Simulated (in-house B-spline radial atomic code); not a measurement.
Successive ionisation energies of protactinium; each step leads to the configuration of the next row (after the last: [Kr] 4d10 4f5). NIST's values go from ground level to ground level; the uncertainty of those that are theory runs from under 0.1 % in few-electron ions to several per cent in heavy many-electron ones. Computed with an all-electron radial atomic-structure program (B-spline basis): non-relativistic Hartree-Fock, average of the configuration, point nuclei.

This level leaves out relativity, spin-orbit splitting included, which matters for heavy ions.

```csv
ion,configuration,ionisation energy (eV),tabulated value (eV),tabulated kind,computed minus tabulated (eV),highest orbital,largest mean radius (bohr)
Pa25+,[Kr] 4d10 4f14 5s2 5p4,727.5,760,tabulated theory,-32.5,5p,0.72906
Pa26+,[Kr] 4d10 4f14 5s2 5p3,?,?,tabulated theory,?,?,?
Pa27+,[Kr] 4d10 4f14 5s2 5p2,790.4,880,tabulated theory,-89.6,5p,0.71892
Pa28+,[Kr] 4d10 4f14 5s2 5p1,822.3,920,tabulated theory,-97.7,5p,0.71401
Pa29+,[Kr] 4d10 4f14 5s2,?,?,tabulated theory,?,?,?
Pa30+,[Kr] 4d10 4f14 5s1,937.7,1060,tabulated theory,-122.3,5s,0.6908
Pa31+,[Kr] 4d10 4f14,1245.0,1150,tabulated theory,95.0,4f,0.36523
Pa32+,[Kr] 4d10 4f13,1307.7,1220,tabulated theory,87.7,4f,0.36365
Pa33+,[Kr] 4d10 4f12,1371.4,1300,tabulated theory,71.4,4f,0.36205
Pa34+,[Kr] 4d10 4f11,1436.3,1370,tabulated theory,66.3,4f,0.36045
Pa35+,[Kr] 4d10 4f10,1502.2,1450,tabulated theory,52.2,4f,0.35884
Pa36+,[Kr] 4d10 4f9,?,?,tabulated theory,?,?,?
Pa37+,[Kr] 4d10 4f8,1637.1,1600,tabulated theory,37.1,4f,0.35559
Pa38+,[Kr] 4d10 4f7,1706.1,1670,tabulated theory,36.1,4f,0.35396
Pa39+,[Kr] 4d10 4f6,1776.1,1760,tabulated theory,16.1,4f,0.35233
```

Fill in the row of Pa26+.

ionisation energy (eV): 758.8; tabulated value (eV): 790; computed minus tabulated (eV): -31.2; highest orbital: 5p; largest mean radius (bohr): 0.72394.

Fill in the row of Pa29+.

ionisation energy (eV): 903.0; tabulated value (eV): 1020; computed minus tabulated (eV): -117.0; highest orbital: 5s; largest mean radius (bohr): 0.69555.

Fill in the row of Pa36+.

ionisation energy (eV): 1569.1; tabulated value (eV): 1520; computed minus tabulated (eV): 49.1; highest orbital: 4f; largest mean radius (bohr): 0.35722.

Time and hardware: 16 timed runs behind this took 0.05 to 0.12 s of wall time each (median 0.09 s), on one thread (processor not recorded).
